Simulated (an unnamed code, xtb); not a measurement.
Bond length: GFN2-xTB against PBE0 for 8 species with Cl–Si bonds (Å; each level at its own relaxed geometries; xtb for GFN2-xTB; the unnamed code for the rest; where no basis is named, def2-TZVP; DFT functionals carry a dispersion term only where D3 is named).

```
species                                                     quantity  GFN2-xTB    PBE   PBE0  GFN2-xTB − PBE0
---------------------------------------------------  ---------------  --------  -----  -----  ---------------
CH6Cl2Si2 (SMILES [SiH3][C@H](Cl)[SiH2]Cl), singlet  mean Cl–Si bond     2.013  2.076  2.060           -0.047
C2H9ClSi2 (SMILES C[C@@H]([SiH3])[SiH2]Cl), singlet  mean Cl–Si bond     2.021  2.082  2.065           -0.044
Cl2H4Si2 (SMILES Cl[SiH2][SiH2]Cl), singlet          mean Cl–Si bond     2.024  2.079  2.063           -0.040
Cl2H4OSi2 (SMILES [SiH3]O[SiH](Cl)Cl), singlet       mean Cl–Si bond     2.002  2.057  2.040           -0.038
Cl2H6Si3 (SMILES [SiH3][Si@H](Cl)[SiH2]Cl), singlet  mean Cl–Si bond     2.042  2.086  2.070           -0.028
C2H6Cl2Si2, C=[SiH]C[SiH](Cl)Cl (C1), singlet        mean Cl–Si bond     2.025  2.066  2.049           -0.024
ClH5OSi2 (SMILES O[Si@@H]([SiH3])Cl), singlet        mean Cl–Si bond     2.046  2.085  2.068           -0.023
ClH5O2Si2 (SMILES O[Si](O)([SiH3])Cl), singlet       mean Cl–Si bond     2.054  2.093  2.074           -0.021
```

Over these rows GFN2-xTB lies above PBE0 in 0 and below it in 8. Mean signed difference -0.033 Å (median -0.033), mean absolute 0.033 Å. Range: -0.047 (CH6Cl2Si2 (SMILES [SiH3][C@H](Cl)[SiH2]Cl), singlet) to -0.021 (ClH5O2Si2 (SMILES O[Si](O)([SiH3])Cl), singlet); nearest: ClH5O2Si2 (SMILES O[Si](O)([SiH3])Cl), singlet.

PBE0 is itself an approximate functional, so these are differences between two approximations. How the rows were picked: each rests on the lowest structure that PBE0 found for a species, here main-group singlets alone whose bonds of this kind lie within 0.06 Å of each other, and only if it has the bonds drawn (isomer and cluster sets apart). 30 such values of this class stand on points that pass the checks (modes over 15 cm⁻¹, clear bonding, no singlet with degenerate open orbitals and, where defined, T1 under 0.022 for singlets or 0.03 for open shells and <S²> within 0.1 of the pure value); species with a large T1 in CCSD(T) are not taken. For 19 of them GFN2-xTB reaches like points (same bonds, angles within 12°, torsions within 30°, angle sums at three-coordinate atoms within 8°) that pass too; the other 11 are left out, so the spread may be understated. These 8, one a species, are a random draw from those not tabulated elsewhere. Differences are taken before rounding.
